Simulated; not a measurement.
Two members of one family (Series GeH3X), computed with an electronic-structure code in the gas phase. The two geometries come from different levels. Binding counts from free atoms in the multiplicity of their measured ground term, without zero-point energy. A dash marks a value that wasn't run or was left out as unsound. The structures are stationary points that may keep the symmetry of their start.

First: Ge(vinyl)H3 (singlet, charge 0, PBE0-D4/def2-TZVP geometry).

Cartesian coordinates in Å:
```
Ge 0.797 0.421 0.969
C -0.575 -0.502 -0.042
C -0.781 -0.298 -1.337
H -1.203 -1.219 0.483
H -0.187 0.408 -1.910
H -1.554 -0.828 -1.885
H 1.541 1.376 0.021
H 1.793 -0.582 1.578
H 0.169 1.225 2.122
```

```
              level  HOMO (eV)  LUMO (eV)  gap (eV)  vertical IE (eV)  vertical triplet (eV)  binding per atom (eV)
    PBE-D4/def2-SVP      -6.73      -1.14      5.58                 –                      –                   3.62
  BLYP-D4/def2-TZVP      -6.65      -1.18      5.47                 –                      –                   3.55
r2SCAN-D4/def2-TZVP      -7.03      -1.10      5.94              9.95                   4.12                   3.58
  PBE0-D4/def2-TZVP      -7.94      -0.29      7.64             10.07                   4.25                   3.57
 BHLYP-D4/def2-TZVP      -8.88       0.82      9.71                 –                      –                   3.50
```

Second: Ge(SMe)H3 (singlet, charge 0, PBE-D4/def2-SVP geometry).

Cartesian coordinates in Å:
```
Ge -0.528 1.297 -0.653
S -0.897 -0.154 1.011
C 0.491 -1.316 0.709
H 0.413 -1.798 -0.286
H 0.416 -2.100 1.487
H 1.475 -0.816 0.804
H 0.861 1.975 -0.489
H -1.661 2.347 -0.558
H -0.570 0.565 -2.024
```

Problem. Estimate how these quantities change from the first to the second (second minus first).

Solution. 
| level | Δ HOMO (eV) | Δ LUMO (eV) | Δ gap (eV) | Δ vertical IE (eV) | Δ vertical triplet (eV) | Δ binding per atom (eV) |
| --- | --- | --- | --- | --- | --- | --- |
| PBE-D4/def2-SVP | 1.30 | 0.56 | -0.74 | – | – | -0.40 |
| BLYP-D4/def2-TZVP | 1.23 | 0.37 | -0.86 | – | – | -0.37 |
| r2SCAN-D4/def2-TZVP | 1.21 | 0.50 | -0.71 | -1.12 | 0.65 | -0.36 |
| PBE0-D4/def2-TZVP | 1.16 | 0.30 | -0.86 | -1.17 | 0.62 | -0.37 |
| BHLYP-D4/def2-TZVP | 1.02 | 0.08 | -0.94 | – | – | -0.36 |

Wall times with 9 atoms in the input: PBE-D4/def2-SVP single point (2 runs), 0.45 to 1.1 s each on 2 to 4 threads; BLYP-D4/def2-TZVP single point (2 runs), 0.8 to 1.6 s each on 2 to 4 threads; BHLYP-D4/def2-TZVP single point (3 runs), 1.1 to 2 s each on 2 to 4 threads; PBE0-D4/def2-TZVP single point (6 runs), 1.4 to 4.1 s each on 2 to 4 threads; r2SCAN-D4/def2-TZVP single point (6 runs), 1.6 to 6 s each on 2 to 4 threads; PBE-D4/def2-SVP relaxation, 3.5 s on 2 threads; PBE0-D4/def2-TZVP relaxation, 43 s on 4 threads. They ran on AMD EPYC 9R45 or Intel Xeon at 2.5 GHz. This isn't a like-for-like benchmark. The hosts were shared, and the program was a development build.
